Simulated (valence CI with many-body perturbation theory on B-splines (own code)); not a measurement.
# E1 transitions of Og37+

Calculated by valence CI with perturbative core correlation (CI+MBPT): three valence electrons over a frozen Dirac-Fock core [Xe] 4f14 5d10, a basis of 7 s, 7 p, 7 d, 7 f, 4 g, 2 h functions for each j, with the one-electron correlation potential Σ1, the two-electron term Σ2, the three-electron term Σ3, Breit, model QED; selected CI, second order for the rest, scaled by the run's own slope (own B-spline code, finite nucleus).

The last digits are not significant, and no measured levels were compared; by estimate large intervals hold to a few tenths of a per cent, small ones and those within an open d or f shell to about a per cent. Excitations out of the core, of the other parity, are not computed and may begin above about 184 eV (a cautious bound); beyond it only levels of the ground parity were kept, without lifetimes. The start configuration was taken from a lighter ion of the sequence.

Lines 1 to 50 of 590 in falling wavelength, among levels below 1483400 cm⁻¹, chosen from the strongest by gf and those to the six lowest levels. Wavelengths and rates use the calculated energies. Electric multipoles are in the length gauge, E1 and E2 with the static RPA response of the core. Weak lines are less certain than strong ones. Lines between different terms over intervals too small for the method are left out, as are lines whose strength nearly cancels.

Levels are named by their leading jj configuration (3d3/2^4 stands for four electrons in 3d with j = 3/2), which in mixed levels can hold well under half, so a name can repeat and another be missing. Letters in brackets count levels of one name in rising energy.

| λ vac (nm) | Upper | Lower | A (s⁻¹) | log gf | Branch % |
| --- | --- | --- | --- | --- | --- |
| 81.38 | (5f5/2^2 6s) J=7/2 | (5f5/2^2 5f7/2) J=5/2 [a] | 2.47e+02 | -6.71 | 0.4 |
| 74.76 | (5f5/2^2 6s) J=7/2 | (5f5/2^2 5f7/2) J=9/2 [a] | 8.24e+03 | -5.26 | 12.6 |
| 69.93 | (5f5/2^2 6s) J=3/2 | (5f5/2^2 5f7/2) J=5/2 [a] | 5.34e+03 | -5.81 | 0.4 |
| 68.95 | (5f5/2^2 6s) J=9/2 | (5f5/2^2 5f7/2) J=9/2 [a] | 3.61e+03 | -5.59 | 1.4 |
| 66.20 | (5f5/2^2 6s) J=5/2 | (5f5/2^2 5f7/2) J=5/2 [a] | 6.25e+04 | -4.61 | 3.0 |
| 61.94 | (5f5/2^2 6s) J=9/2 | (5f5/2^2 5f7/2) J=11/2 [a] | 4.34e+02 | -6.60 | 0.2 |
| 51.34 | (5f5/2^2 6s) J=7/2 | (5f5/2^3) J=5/2 | 1.67e+02 | -7.28 | 0.3 |
| 46.54 | (5f5/2^2 6s) J=3/2 | (5f5/2^3) J=5/2 | 4.97e+05 | -4.19 | 38.9 |
| 44.85 | (5f5/2^2 6s) J=5/2 | (5f5/2^3) J=5/2 | 8.02e+04 | -4.84 | 3.8 |
| 42.44 | (5f5/2 5f7/2 6s) J=7/2 [a] | (5f5/2^2 5f7/2) J=5/2 [a] | 1.76e+05 | -4.42 | 16.4 |
| 42.43 | (5f5/2^2 6s) J=3/2 | (5f5/2^3) J=3/2 | 7.64e+05 | -4.08 | 59.9 |
| 41.58 | (5f5/2 5f7/2 6s) J=11/2 [a] | (5f5/2^2 5f7/2) J=9/2 [a] | 1.64e+04 | -5.29 | 3.5 |
| 41.16 | (5f5/2 5f7/2 6s) J=9/2 [a] | (5f5/2^2 5f7/2) J=9/2 [a] | 1.37e+01 | -8.46 | 0.0 |
| 41.02 | (5f5/2^2 6s) J=5/2 | (5f5/2^3) J=3/2 | 1.90e+06 | -3.54 | 90.0 |
| 40.78 | (5f5/2 5f7/2 6s) J=5/2 [a] | (5f5/2^2 5f7/2) J=5/2 [a] | 1.38e+05 | -4.68 | 7.9 |
| 40.65 | (5f5/2^2 6s) J=7/2 | (5f5/2^3) J=9/2 | 5.40e+04 | -4.97 | 82.3 |
| 40.57 | (5f5/2 5f7/2 6s) J=7/2 [a] | (5f5/2^2 5f7/2) J=9/2 [a] | 1.03e+05 | -4.69 | 9.6 |
| 39.90 | (5f5/2 5f7/2 6s) J=7/2 [b] | (5f5/2^2 5f7/2) J=5/2 [a] | 2.08e+05 | -4.40 | 6.6 |
| 39.10 | (5f5/2 5f7/2 6s) J=9/2 [b] | (5f5/2^2 5f7/2) J=9/2 [a] | 2.56e+05 | -4.23 | 12.6 |
| 38.93 | (5f5/2 5f7/2 6s) J=11/2 [a] | (5f5/2^2 5f7/2) J=11/2 [a] | 1.04e+05 | -4.55 | 22.5 |
| 38.87 | (5f5/2^2 6s) J=9/2 | (5f5/2^3) J=9/2 | 2.32e+05 | -4.28 | 93.0 |
| 38.55 | (5f5/2 5f7/2 6s) J=9/2 [a] | (5f5/2^2 5f7/2) J=11/2 [a] | 1.51e+05 | -4.47 | 25.4 |
| 38.24 | (5f5/2 5f7/2 6s) J=7/2 [b] | (5f5/2^2 5f7/2) J=9/2 [a] | 6.16e+05 | -3.97 | 19.6 |
| 37.39 | (5f5/2 5f7/2 6s) J=3/2 [a] | (5f5/2^2 5f7/2) J=5/2 [a] | 2.84e+04 | -5.62 | 1.3 |
| 37.37 | (5f5/2 5f7/2 6s) J=5/2 [b] | (5f5/2^2 5f7/2) J=5/2 [a] | 3.04e+04 | -5.42 | 1.1 |
| 36.75 | (5f5/2 5f7/2 6s) J=9/2 [b] | (5f5/2^2 5f7/2) J=11/2 [a] | 8.36e+03 | -5.77 | 0.4 |
| 35.49 | (5f5/2 5f7/2 6s) J=3/2 [b] | (5f5/2^2 5f7/2) J=5/2 [a] | 9.82e+04 | -5.13 | 1.4 |
| 35.26 | (5f5/2 5f7/2 6s) J=11/2 [b] | (5f5/2^2 5f7/2) J=9/2 [a] | 2.80e+04 | -5.20 | 1.3 |
| 34.30 | (5f5/2^2 6s) J=1/2 | (5f5/2^3) J=3/2 | 1.53e+05 | -5.27 | 51.1 |
| 34.15 | (5f5/2 5f7/2 6s) J=13/2 | (5f5/2^2 5f7/2) J=11/2 [a] | 5.22e+04 | -4.89 | 3.3 |
| 33.33 | (5f5/2 5f7/2 6s) J=11/2 [b] | (5f5/2^2 5f7/2) J=11/2 [a] | 5.06e+04 | -5.00 | 2.4 |
| 32.52 | (5f5/2 5f7/2 6s) J=7/2 [a] | (5f5/2^3) J=5/2 | 2.20e+03 | -6.55 | 0.2 |
| 31.53 | (5f5/2 5f7/2 6s) J=5/2 [a] | (5f5/2^3) J=5/2 | 2.59e+04 | -5.63 | 1.5 |
| 31.01 | (5f5/2 5f7/2 6s) J=7/2 [b] | (5f5/2^3) J=5/2 | 1.93e+05 | -4.65 | 6.1 |
| 29.59 | (5f5/2 5f7/2 6s) J=5/2 [a] | (5f5/2^3) J=3/2 | 4.65e+05 | -4.44 | 26.5 |
| 29.47 | (5f5/2 5f7/2 6s) J=3/2 [a] | (5f5/2^3) J=5/2 | 8.49e+05 | -4.35 | 40.2 |
| 29.45 | (5f5/2 5f7/2 6s) J=5/2 [b] | (5f5/2^3) J=5/2 | 2.01e+05 | -4.80 | 7.3 |
| 28.76 | (5f5/2^2 6p1/2) J=9/2 | (5f5/2 5f7/2 6s) J=7/2 [b] | 1.22e+07 | -2.82 | 0.1 |
| 28.35 | (5f5/2 5f7/2 6s) J=11/2 [a] | (5f5/2^3) J=9/2 | 3.51e+04 | -5.29 | 7.6 |
| 28.29 | (5f5/2 6s 6p1/2) J=7/2 | (5f7/2 6s^2) J=7/2 | 2.41e+07 | -2.64 | 0.2 |
| 28.29 | (5f5/2^2 6p1/2) J=9/2 | (5f5/2 5f7/2 6s) J=9/2 [b] | 3.53e+07 | -2.37 | 0.2 |
| 28.28 | (5f5/2 5f7/2 6s) J=3/2 [b] | (5f5/2^3) J=5/2 | 1.13e+06 | -4.27 | 16.2 |
| 28.28 | (5f5/2 5f7/2 6p1/2) J=9/2 [a] | (5f7/2^2 6s) J=7/2 | 1.10e+07 | -2.88 | 0.0 |
| 28.24 | (5f5/2 5f7/2 6p1/2) J=11/2 [a] | (5f7/2^2 6s) J=11/2 | 3.70e+07 | -2.28 | 0.2 |
| 28.19 | (5f5/2 5f7/2 6p1/2) J=9/2 [a] | (5f7/2^2 6s) J=11/2 | 2.98e+07 | -2.45 | 0.1 |
| 28.15 | (5f5/2 5f7/2 6s) J=9/2 [a] | (5f5/2^3) J=9/2 | 9.14e+03 | -5.96 | 1.5 |
| 28.01 | (5f7/2^2 6s) J=9/2 | (5f5/2^2 5f7/2) J=9/2 [a] | 4.83e+05 | -4.25 | 27.9 |
| 27.88 | (5f7/2^2 6s) J=7/2 | (5f5/2^2 5f7/2) J=5/2 [a] | 6.90e+04 | -5.19 | 1.7 |
| 27.87 | (5f5/2 5f7/2 6s) J=7/2 [a] | (5f5/2^3) J=9/2 | 4.04e+05 | -4.42 | 37.6 |
| 27.77 | (5f5/2 5f7/2 6s) J=3/2 [a] | (5f5/2^3) J=3/2 | 5.55e+04 | -5.59 | 2.6 |

(1) How does gf follow from A for the line at 27.88 nm?

Answers

(1) gf = 1.4992 × (2J+1)_upper × A / σ², with σ = 358708 cm⁻¹ and 2J+1 = 8: gf = 6.43e-06.

Run time: the calculation behind this took 1.9 min of wall time on one thread of Intel Xeon at 2.3 GHz. The host was shared with other jobs.
